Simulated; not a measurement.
Mt, 109 electrons, occupied as [Rn] 5f14 6d7 7s2 (a chosen configuration; the ground configuration is not known).

Calculated with a radial shooting solver on a logarithmic mesh with Libxc functionals: scalar-relativistic Kohn-Sham, LDA (Slater exchange, VWN5 correlation), spin-unpolarised, spherical densities, point nucleus.

Energy parts (hartree):
| part | energy |
|---|---|
| total | -43681.2313 |
| kinetic | 57310.0639 |
| electron-nucleus | -116042.5032 |
| Hartree | 15679.8390 |
| exchange-correlation | -628.6310 |

Orbitals (lengths in bohr, moments of r in powers of bohr; r(max) is where P^2 peaks):
| orbital | occ. | eigenvalue (hartree) | r(max) | <r^2> | <r^4> |
|---|---|---|---|---|---|
| 1s | 2 | -6596.747 | 0.005611 | 0.0001531 | 7.266e-08 |
| 2s | 2 | -1325.179 | 0.03599 | 0.002238 | 9.028e-06 |
| 2p | 6 | -1008.508 | 0.03307 | 0.002287 | 0.00001058 |
| 3s | 2 | -352.0474 | 0.1039 | 0.01454 | 0.0003213 |
| 3p | 6 | -267.3917 | 0.1120 | 0.01722 | 0.0004647 |
| 3d | 10 | -214.2755 | 0.09255 | 0.01465 | 0.0003718 |
| 4s | 2 | -98.76061 | 0.2303 | 0.06518 | 0.006052 |
| 4p | 6 | -71.40556 | 0.2566 | 0.08184 | 0.009674 |
| 4d | 10 | -51.19166 | 0.2592 | 0.08824 | 0.01177 |
| 4f | 14 | -31.97392 | 0.2188 | 0.08046 | 0.01093 |
| 5s | 2 | -24.77495 | 0.4607 | 0.2541 | 0.08962 |
| 5p | 6 | -15.74367 | 0.5265 | 0.3405 | 0.1635 |
| 5d | 10 | -8.48597 | 0.5809 | 0.4430 | 0.2891 |
| 6s | 2 | -4.17221 | 0.9275 | 1.103 | 1.716 |
| 6p | 6 | -1.86836 | 1.133 | 1.778 | 4.666 |
| 5f | 14 | -1.83746 | 0.6547 | 0.7056 | 0.8703 |
| 7s | 2 | -0.30981 | 2.258 | 8.108 | 104.2 |
| 6d | 7 | -0.22343 | 1.536 | 4.683 | 42.34 |
| 7p | 0 | -0.04161 | 3.612 | 26.08 | 1306 |

The highest occupied level is 6d at -6.080 eV. The density falls to 0.001 e/bohr^3 at r = 4.53 bohr.

Cost: the calculation behind this took 0.17 s on one thread (processor not recorded).
